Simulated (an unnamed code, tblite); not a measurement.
Cost and result up the ladder for Cd₁₀Te₁₀H₃₀ (50 atoms). Charge 0, multiplicity 1. Geometry: PBE-D4/def2-SVP.

Cartesian coordinates in Å:
```
Cd -3.573 0.987 1.486
Cd -2.574 1.572 -4.637
Cd -0.043 3.150 2.537
Cd 2.919 3.570 -2.889
Cd -3.871 -1.502 -3.321
Cd -0.482 -1.344 3.439
Cd 0.633 -4.997 -1.383
Cd 0.408 -0.195 -1.167
Cd 4.489 2.050 -0.076
Cd 3.300 -3.711 0.586
Te -3.525 1.911 -1.454
Te -4.210 -1.802 0.467
Te -0.753 0.623 1.399
Te 0.258 1.838 -3.166
Te 1.216 4.201 -0.052
Te 2.679 2.054 3.251
Te -1.103 -2.414 -2.107
Te -0.452 -3.759 1.539
Te 2.527 -1.795 3.733
Te 3.031 -0.692 -0.214
H -4.731 1.748 2.473
H -2.697 -0.148 -4.379
H -2.798 3.131 -5.247
H -0.816 4.319 3.502
H 2.597 4.936 -3.830
H 3.749 2.336 -1.973
H -4.255 -0.512 -1.881
H -4.315 -2.692 -4.452
H -1.350 -1.621 4.885
H -0.409 -6.278 -1.731
H 2.065 -4.060 -1.035
H 3.176 2.855 0.863
H 6.164 1.764 -0.200
H 2.026 -3.552 1.846
H 4.867 -4.224 0.163
H -5.179 2.141 -1.656
H -3.366 3.579 -1.096
H -5.852 -1.533 0.246
H -4.540 -2.378 2.040
H 1.001 0.761 -4.222
H 0.000 5.353 -0.419
H 2.091 5.415 0.713
H 3.598 3.428 3.558
H 2.343 1.945 4.930
H -0.313 -2.325 -3.589
H -2.134 -4.096 1.647
H -0.190 -4.849 2.795
H 2.145 -3.202 4.572
H 2.565 -0.967 5.229
H 3.683 -1.021 -1.727
```

The unnamed code on 11 threads of AMD EPYC 7R13 on a shared host and a whole NVIDIA H100 80GB HBM3; xTB runs through tblite. Times are rough, summed over both states, and most runs start from the orbitals of an earlier one. PBE0-D4/def2-TZVP serves as the yardstick here, not as an exact answer. The other state is a doublet.

In the def2 sets Cd, Te take a core potential; there is no spin–orbit coupling. The xTB rows come from tblite. HSE06 is defined as in plane-wave codes, on full-range PBE exchange. Single mean-field runs in def2-TZVP are fitted with def2-universal-jkfit. HOMO above LUMO, or a gap near zero within one spin, warns that the state may not be the lowest or that an electron is smeared out.

Raw xTB energies of ions are shifted by several eV.

| level | functions | wall time | vertical IE (eV) | difference from PBE0-D4/def2-TZVP (eV) | remarks |
| --- | --- | --- | --- | --- | --- |
| GFN1-xTB | 190 | – | 11.16 | 3.55 | – |
| GFN2-xTB | 160 | – | 11.73 | 4.12 | – |
| PBE-D4/def2-TZVP | 1080 | 51 s | 7.11 | -0.50 | gap within one spin near zero (+1 doublet) |
| PBE0-D4/def2-TZVP (with forces) | 1080 | 65 s | 7.61 | 0.00 | – |
| HSE06-D4/def2-TZVP | 1080 | 68 s | 7.53 | -0.08 | – |
